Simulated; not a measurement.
Species: Pu LXXIX. Configuration: [Ne] 3s2 3p4 (the NIST ground configuration). Method: non-relativistic Kohn-Sham, TPSS, spin-polarised, spherical densities, point nucleus; open shells are filled with parallel spins first (spin-orbit coupling, left out, can overturn this in heavy ions); meta-GGA in the generalised Kohn-Sham scheme; relativity is left out, which matters for an element this heavy; computed with a radial shooting solver on a logarithmic mesh with Libxc functionals.

Normalised radial functions P(r) = r R(r), r in bohr:

```
   r/bohr * 2s down (the largest magnitude, 4.08, reaches the edge; | marks zero)
 0.000534                             | *
0.0006627                             |  *
0.0008225                             |  *
 0.001021                             |   *
 0.001267                             |    *
 0.001585                             |     *
 0.001967                             |      *
 0.002442                             |       *
  0.00303                             |        *
 0.003761                             |          *
 0.004668                             |           *
 0.005793                             |            *
  0.00719                             |             *
 0.008923                             |             *
  0.01116                             |            *
  0.01385                             |         *
   0.0172                             |     *
  0.02134                             *
  0.02649                      *      |
  0.03287              *              |
   0.0408       *                     |
  0.05063  *                          |
  0.06284  *                          |
  0.07862      *                      |
  0.09758             *               |
   0.1211                    *        |
   0.1503                         *   |
   0.1865                            *|
   0.2315                             *
   0.2873                             *
   0.3566                             *
   0.4426                             *
```

2s down: eigenvalue -25020 eV, 1 radial node at r = 0.0215 bohr, <r> = 0.0665 bohr, 90 % of the charge inside 0.101 bohr.

Cost: the calculation behind this took 0.07 s on one thread (processor not recorded).
